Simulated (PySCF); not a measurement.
# Nuclear repulsion and electron count by hand

System: Cl4Ge, charge -1, doublet, geometry from GFN2-xTB (a state made from the parent by changing its charge; the spin is typed, not shown lowest). Level: DF-CAMB3LYP/aug-cc-pVDZ run with PySCF. Sums are taken with unrounded values, so a last digit can differ.

Coordinates (Å):

```
atom         x         y         z
----  --------  --------  --------
Cl1   -0.73927  -1.61455  -1.82718
Ge2   -0.19848  -0.16398   0.08630
Cl3    2.05412  -0.43160   0.15917
Cl4   -0.31403   1.86919  -0.91572
Cl5   -0.62721   0.48562   2.42130
```

Problem. Work out the nuclear repulsion energy and the numbers of alpha and beta electrons.

Solution. In atomic units each pair adds Z_i Z_j / r_ij, with r in bohr (1 bohr = 0.529177 Å).
| pair | r (Å) | r (bohr) | Z_i Z_j | term (Eh) |
|---|---|---|---|---|
| Cl1-Ge2 | 2.4613 | 4.6512 | 544 | 116.9595 |
| Cl1-Cl3 | 3.6260 | 6.8522 | 289 | 42.1763 |
| Cl1-Cl4 | 3.6260 | 6.8522 | 289 | 42.1763 |
| Cl1-Cl5 | 4.7405 | 8.9583 | 289 | 32.2604 |
| Ge2-Cl3 | 2.2696 | 4.2890 | 544 | 126.8374 |
| Ge2-Cl4 | 2.2696 | 4.2890 | 544 | 126.8374 |
| Ge2-Cl5 | 2.4613 | 4.6512 | 544 | 116.9595 |
| Cl3-Cl4 | 3.4723 | 6.5618 | 289 | 44.0430 |
| Cl3-Cl5 | 3.6260 | 6.8522 | 289 | 42.1763 |
| Cl4-Cl5 | 3.6260 | 6.8522 | 289 | 42.1763 |
The sum is 732.6024 Eh; PySCF gives 732.6024 Eh. The atomic numbers add up to 100, so at charge -1 there are 101 electrons; multiplicity 2 means 1 unpaired, so 51 alpha and 50 beta.
